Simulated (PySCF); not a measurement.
This PySCF input asks for the NMR shieldings of `C1=C(CO)[Se]N=C1`, C4H5NOSe; the geometry comes from GFN2-xTB.

```python
import basis_set_exchange as bse
import numpy as np
from pyscf import gto, dft
from pyscf.prop import nmr

atoms = """
O    -2.238924    0.446584   -0.713662
C    -1.566051   -0.309705    0.265868
C    -0.101554    0.005050    0.322650
C     0.910230   -0.619052   -0.351656
C     2.165193   -0.015893   -0.118801
N     2.224510    1.020895    0.666133
Se    0.613326    1.435494    1.287878
H    -2.131424    1.385654   -0.519386
H    -1.705644   -1.353384   -0.027780
H    -2.024145   -0.156899    1.254775
H     0.769657   -1.474087   -0.988675
H     3.086024   -0.365343   -0.559242
"""
names = dict.fromkeys(["O", "C", "N", "Se", "H"], "pcSseg-1")
basis = {el: gto.basis.parse(bse.get_basis(n, elements=[el], fmt="nwchem")) for el, n in names.items()}
mol = gto.M(atom=atoms, basis=basis, charge=0, verbose=0)
mf = dft.RKS(mol, xc="PBE0")
mf.grids.level = 2
mf.grids.alignment = dft.numint.BLKSIZE   # the property module wants whole blocks of grid points
mf.conv_tol = 1e-9
mf.kernel()

calc = nmr.RKS(mf)   # GIAO
C = mf.mo_coeff
Co = C[:, mf.mo_occ > 0]
resp = mf.gen_response(singlet=True, hermi=2)
def vind(x):   # induced exchange potential for any number of trial vectors
    d = np.einsum("pi,xij,qj->xpq", C, 2 * x.reshape(-1, C.shape[1], Co.shape[1]), Co, optimize=True)
    return np.einsum("xpq,pi,qj->xij", resp(d - d.transpose(0, 2, 1)), C, Co, optimize=True).ravel()
mo1, _ = nmr.rhf.solve_mo1(calc, with_cphf=vind)
sigma = calc.kernel(mo1)
for i, s in enumerate(sigma):   # ppm
    print("%2d %-2s %9.2f" % (i, mol.atom_pure_symbol(i), np.trace(s) / 3))
```

Problem. What are the results?

Solution. 
```
 0 O     262.09
 1 C     123.82
 2 C      -4.24
 3 C      56.64
 4 C      21.02
 5 N    -112.67
 6 Se    779.46
 7 H      31.43
 8 H      26.62
 9 H      26.40
10 H      24.40
11 H      22.97
```

These numbers come from an equivalent density-fitted implementation of the same equations, which agrees with the script to about 0.01 ppm for H and up to a few tenths of a ppm for heavy atoms, so last digits may differ.

Relativistic effects, spin–orbit coupling among them, are left out; they matter for Se and for the light atoms bonded to it.

Size and cost of the density-fitted run: 168 basis functions, 15 s wall time on 1 thread of an Intel Xeon 6975P-C, shared host; peak memory 0.86 GiB.
